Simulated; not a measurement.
Exchange energies: the exact (Fock) value of the Kohn-Sham orbitals and density-functional approximations, as 100 (|E| - |E exact|)/|E exact|, negative where the magnitude is too small. Species: Lr2+ [Rn] 5f14 7s1; O5+ [He] 2s1; Ra [Rn] 7s2; Yb+ [Xe] 4f14 6s1. Method: non-relativistic Kohn-Sham, exchange-only B88, spin-polarised, spherical densities, point nucleus; computed with a radial shooting solver on a logarithmic mesh with Libxc functionals. Every spin shell is full or empty, so the densities are truly spherical. Functionals are evaluated on that one density, not self-consistently.

| functional | Lr2+ | O5+ | Ra | Yb+ |
|---|---|---|---|---|
| exact (hartree) | -519.442 | -5.38928 | -401.264 | -275.658 |
| LDA | -3.36 | -13.27 | -3.69 | -3.79 |
| PBE | -0.30 | -1.32 | -0.37 | -0.08 |
| PW86 | -0.44 | +0.40 | -0.46 | -0.05 |
| APBE | +0.22 | +0.24 | +0.19 | +0.55 |
| TPSS | -0.46 | +0.36 | -0.49 | -0.13 |
| SCAN | +0.01 | -0.15 | 0.00 | +0.29 |
| Tao-Mo | -0.80 | +0.47 | -0.87 | -0.57 |
| TASK | -1.62 | -1.66 | -1.80 | -1.78 |

Cost: 4 timed runs behind this took 0.12 to 0.51 s of wall time each, on one thread (processor not recorded).
